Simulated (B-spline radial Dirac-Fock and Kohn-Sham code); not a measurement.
Calculated with a radial finite-basis atomic code, using ΔSCF Dirac-Fock with Breit, self-energy and vacuum polarisation, finite nucleus, configuration average. Free atoms and ions in their tabulated ground configurations, energies from the vacuum level.

Q: Order these levels by binding energy, lowest first.
A. Mn⁷⁺ 3p3/2
B. Ac⁵⁺ 5d3/2
C. Tl⁴⁺ 4f5/2
D. Bi³⁺ 5s
E. Cu⁵⁺ 3p3/2
F. Ho⁴⁺ 4d5/2

A: B (142.1 eV), C (177.3 eV), E (181.6 eV), A (194.2 eV), D (205.8 eV), F (228.7 eV).
